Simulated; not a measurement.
Input (BHLYP/def2-TZVPD):

Input:
```yaml
crystal:
  periodic: [false, false, false]
  atoms:
    - {symbol: Al, position_ang: [0.94667955, -0.76101711, -0.72915767]}
    - {symbol: O, position_ang: [2.13011332, 0.02149226, -1.54771007]}
    - {symbol: Br, position_ang: [-0.83850687, 0.27775098, 0.62459230]}
basis:
  gaussian:
    orbitals: def2-TZVPD
hamiltonian:
  xc: {name: BHLYP}
total_charge: -1
magnetization: {spin_polarized: true, initial_magnetization: 1}
output: {forces: true}
```

Output:

```
Functional definition: BHLYP
integrals: 0.06 GiB planned
1013 factors; their error is unknown
mean field: 0.80 GiB planned
mean field evaluation 1: about -78689.5047 eV, gradient 2.5e1 eV
mean field evaluation 2: about -78671.8380 eV, gradient 6.9e1 eV
mean field evaluation 4: about -78692.3647 eV, gradient 2.1e0 eV
mean field evaluation 8: about -78692.3841 eV, gradient 8.1e-2 eV
mean field evaluation 16: about -78693.0613 eV, gradient 9.3e-4 eV
mean field -78693.06128135 eV, -2891.9166620168 hartree, gradient 6.7e-5 eV, S^2 0.757514; 0 other end points of the search recorded, 0 dependent functions left out
the calculation of the forces begins
reference -78693.06142575 eV, -2891.9166673233 hartree; 29, 28 occupied and 111, 112 virtual orbitals, 1013 factors
Total energy: -78693.06142575 eV, -2891.9166673233 hartree
Atom 0 at     0.946680    -0.761017    -0.729158 Å, force     0.375228     0.472908    -0.247484 eV/Å
Atom 1 at     2.130113     0.021492    -1.547710 Å, force    -0.546482    -0.368508     0.377604 eV/Å
Atom 2 at    -0.838507     0.277751     0.624592 Å, force     0.171253    -0.104400    -0.130120 eV/Å
Dipole moment:    -1.067749    -0.079103     0.772148 e Å
```
